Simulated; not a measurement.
Reactions of `Cl[CH]([GeH3])Br`.

Isolated molecules relaxed with PBE0-D4/def2-TZVP; ΔE leaves out vibrations. CBS: MP2 limit from def2 TZ/QZ plus the TZ coupled-cluster correction, frozen cores. This one scheme is used for every species. Functionals use def2-TZVPP. For Br, Ge outer-core shells are correlated without core-valence functions, which leaves a few kJ/mol of doubt a bond. Scalar relativity is left out up to krypton. Each species was taken in one conformer, which may not be the lowest.

| reaction | CCSD(T)/CBS(def2) (kJ/mol) |
| --- | --- |
| `Cl[CH]([GeH3])Br` + `[SiH3]S` → `[SiH3][S][GeH3]` + `ClCBr` | -66 |
| `Cl[CH]([GeH3])Br` + `[CH3][AlH][SH]` → `[CH3][AlH][S][GeH3]` + `ClCBr` | ? |
| `Cl[CH]([GeH3])Br` + `O[SiH](F)F` → `F[SiH](F)[O][GeH3]` + `ClCBr` | -54 |
| `Cl[CH]([GeH3])Br` + `[NH2][GeH3]` → `[GeH3][NH][GeH3]` + `ClCBr` | ? |
| `Cl[CH]([GeH3])Br` + H–F → `[F][GeH3]` + `ClCBr` | -62 |
| `Cl[CH]([GeH3])Br` + HCl → `ClC(Cl)Br` + GeH₄ | 68 |

Problem. Fill in the missing values. (An estimate is asked.)

Solution. The calculation gave: `Cl[CH]([GeH3])Br` + `[CH3][AlH][SH]` → `[CH3][AlH][S][GeH3]` + `ClCBr`: -64.2 kJ/mol; `Cl[CH]([GeH3])Br` + `[NH2][GeH3]` → `[GeH3][NH][GeH3]` + `ClCBr`: -22.6 kJ/mol.

Largest T1 diagnostic: 0.012, for `F[SiH](F)[O][GeH3]`.

Wall-clock times of runs on species here (2 to 11 atoms): PBE0-D4/def2-TZVPP single point (15 runs), 0.15 to 5.5 s each; PBE0-D4/def2-TZVP vibrational analysis (15 runs), 1.2 s to 3.6 min each. They ran on 2 to 4 threads of various Arm Neoverse processors (where recorded). Some hosts were shared with other jobs. The program was a development build.
